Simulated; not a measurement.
The gradient vanishes at this geometry of [WH5]+.

```xyz
6

W      0.2832     0.0000     0.0000
H     -0.5640     0.0000     1.4335
H     -0.5640     0.0000    -1.4335
H      1.9728     0.0000     0.0000
H     -0.5640     1.4335     0.0000
H     -0.5640    -1.4335     0.0000
```
Charge +1, spin multiplicity 1.

A frequency calculation with Hartree-Fock/def2-TZVP with def2 ECPs, restricted follows. What does it show?

Saddle of order 2, 148i, 148i cm⁻¹. Modes (cm⁻¹): 148i, 148i, 693, 991, 991, 1004 (the lowest ones). The lowest imaginary mode moves mainly H6, H5. Stepping along it and relaxing lowers the energy by 0.041 eV: the bonds are kept, in a shape that is five-coordinate with largest angles of 120° and 120° (that point against this one: sorted bond angles differing by up to 30°), and the point group is then C2v (minimum). Spin–orbit coupling is left out, which matters for heavy atoms.
